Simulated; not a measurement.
All-electron atom: Db3+ in [Rn] 5f14 6d2 (the NIST ground configuration). All-electron calculation, Dirac Kohn-Sham, PBEsol, spin-unpolarised, spherical densities, finite nucleus; open shells are shared between the two j in proportion to 2j + 1; Fermi nuclear charge, rms radius 5.96 fm (estimated from 0.836 A^(1/3) + 0.57 fm). Program: a radial shooting solver on a logarithmic mesh with Libxc functionals.

Normalised radial functions P(r) = r R(r) (large component), r in bohr:

```
   r/bohr * 6d3/2 (the largest magnitude, 0.763, reaches the edge; | marks zero)
  0.00105                             *
 0.001446                             *
 0.001975                             *
 0.002698                             *
 0.003686                             *
 0.005076                             *
 0.006935                             *
 0.009474                             *
  0.01305                             |*
  0.01782                             |*
  0.02435                             | *
  0.03353                             |  *
  0.04581                             |    *
  0.06259                             |     *
   0.0855                             |     *
   0.1177                             |*
   0.1609                        *    |
   0.2198                    *        |
   0.3026                          *  |
   0.4135                             |        *
   0.5648                             |            *
   0.7779                             |*
    1.063             *               |
    1.452  *                          |
    1.983  *                          |
    2.731           *                 |
    3.731                     *       |
    5.098                           * |
     7.02                             *
    9.591                             *
```

6d3/2: eigenvalue -28.327 eV, 3 radial nodes at r = 0.126, 0.328, 0.799 bohr, <r> = 2.00 bohr, 90 % of the charge inside 2.98 bohr.

The calculation behind this took 0.21 s (wall time) on one thread of Arm Neoverse V2. The host was shared, so the time is rough.
